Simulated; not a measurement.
Input (RI-MP2/aug-cc-pV(T+d)Z): A basis named .json is the Basis Set Exchange file of that set.

Input:
```yaml
crystal:
  periodic: [false, false, false]
  atoms:
    - {symbol: Al, position_ang: [-0.01661298, -0.05401207, -0.05441973]}
    - {symbol: H, position_ang: [0.61015758, 0.25512337, 1.46491578]}
    - {symbol: H, position_ang: [-0.05068770, 1.56382298, 0.36775930]}
    - {symbol: H, position_ang: [-0.34350110, -1.11678946, -1.12521856]}
basis:
  gaussian:
    orbitals: aug-cc-pV_T+d_Z.json
    fitting: {mean_field: def2-universal-jkfit, correlation: aug-cc-pVTZ-RIFIT.json}
total_charge: 1
magnetization: {spin_polarized: true, initial_magnetization: 1}
correlation: {method: mp2, electrons: outside_noble_gas}
```

Output:

```
WARN dft: RAYON_NUM_THREADS=1 ignored (pool sized by the plan → 1); use --threads N
Functional definition: HF
integrals: 0.03 GiB planned
182 factors; integrals over basis functions are off by at most 1.2e0 eV
285 factors; integrals over basis functions are off by at most 7.1e-1 eV
mean field: 0.17 GiB planned
mean field evaluation 1: about -6619.5634 eV, gradient 6.8e0 eV
mean field evaluation 2: about -6620.0865 eV, gradient 2.4e0 eV
mean field evaluation 4: about -6620.1814 eV, gradient 2.3e-1 eV
mean field -6620.18332471 eV, -243.2872498615 hartree, gradient 1.6e-6 eV, S^2 0.785916; 0 other end points of the search recorded, 0 dependent functions left out
5 core orbitals not correlated
reference -6620.18332471 eV, -243.2872498615 hartree; 3, 2 occupied and 116, 117 virtual orbitals, 285 factors
second order -1.89787419 eV of doubles, -0.00000000 eV of singles
Total energy: -6622.08119889 eV, -243.3569954515 hartree
```
